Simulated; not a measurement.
Calculated with an electronic-structure code (gas phase, PBE0-D4/def2-TZVP geometries, no zero-point term in ΔE). CBS: MP2 limit from def2 TZ/QZ plus the TZ coupled-cluster correction, frozen cores. Functionals use def2-TZVPP. B3LYP here is the variant with VWN-RPA as its local correlation; programs differ in this. def2 core potentials past Kr. For In, Te outer-core shells are correlated without core-valence functions, which leaves a few kJ/mol of doubt a bond. One conformer a species, not always the lowest.

`ClC[SiH2][TeH]` + `[CH3][In]([NH2])[TeH]` → `[CH3][In]([NH2])[SiH2][TeH]` + `ClC[TeH]`  (redistribution)

```json
{"level": "PBE0-D4", "ΔE (kcal/mol)": "31.2"}
{"level": "ωB97X-V", "ΔE (kcal/mol)": "31.8"}
{"level": "PBE", "ΔE (kcal/mol)": "29.4"}
{"level": "PBE0", "ΔE (kcal/mol)": "31.6"}
{"level": "B3LYP", "ΔE (kcal/mol)": "32.0"}
{"level": "CCSD(T)/def2-TZVPP", "ΔE (kcal/mol)": "31.3"}
{"level": "SCS-MP2/def2-QZVPP", "ΔE (kcal/mol)": "32.8"}
{"level": "MP2/CBS(def2)", "ΔE (kcal/mol)": "33.6"}
```

Task: What does CCSD(T)/CBS give? (Estimate.)

Result: Computed: +31.9 kcal/mol. The listed levels differ from it by -0.7, -0.1, -2.5, -0.3, 0.1, -0.6, 0.9, 1.7 kcal/mol.

Largest T1 diagnostic among the species: 0.013.

The D4 term adds −0.8 kcal/mol with B3LYP and −0.4 kcal/mol with PBE0; it sums over pairs of atoms, weighted by their polarisabilities, and B3LYP, whose exchange is more repulsive, gets the larger term. From PBE to PBE0 (25 % exact exchange), in def2-TZVPP and without D4, ΔE moves by +2.2 kcal/mol.

CCSD(T)/CBS has its own doubt, a few kJ/mol and more with outer-core shells, so smaller differences from it don't rank the levels.

Wall-clock times of runs on species here (6 to 13 atoms): PBE0-D4/def2-TZVPP single point (4 runs), 2.6 to 10 s each on 2 to 4 threads, plus one NVIDIA H100 GPU for one of the runs; PBE0-D4/def2-TZVP vibrational analysis (3 runs), 71 s to 2.4 min each on 2 threads, plus one NVIDIA H100 GPU for 2 of the runs. They ran on AMD EPYC 7R13 or Arm Neoverse V1. The hosts and some GPUs were shared, so the times are rough. The program was a development build.
